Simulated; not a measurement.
Task: The mean radii <r> (bohr) of the occupied orbitals of an atom or ion are listed with their occupations. All-electron calculation, scalar-relativistic Kohn-Sham, LB94 model potential, spin-polarised, spherical densities, finite nucleus; Fermi nuclear charge, rms radius of each element as measured or else 0.836 A^(1/3) + 0.57 fm. Program: a radial shooting solver on a logarithmic mesh with Libxc functionals.

orbital  occ.      <r>
1s down     1  0.01552
1s up       1  0.01552
2s down     1  0.06527
2s up       1  0.06527
2p down     3  0.05954
2p up       3  0.05954
3s up       1   0.1683
3s down     1   0.1683
3p up       3   0.1705
3p down     3   0.1704
3d up       5   0.1544
3d down     5   0.1544
4s up       1   0.3670
4s down     1   0.3670
4p up       3   0.3903
4p down     3   0.3904
4d up       5   0.4044
4d down     5   0.4046
4f up       7   0.4023
4f down     6   0.4024

Name the element and its charge. Open shells, if any, are filled with parallel spins first.

Result: Z = 84, polonium, charge +25: Po25+ in [Kr] 4d10 4f13. The 1s radius gives Z: for a bare nucleus <r> = (2 gamma + 1)/(2Z) with gamma = sqrt(1 - (Z/c)^2), 0.01536 bohr for Z = 84, and screening makes it slightly larger (0.01552 here). The occupations add up to 59, and the charge is Z minus that.

The run behind this took 0.18 s (wall time) on one thread (processor not recorded).
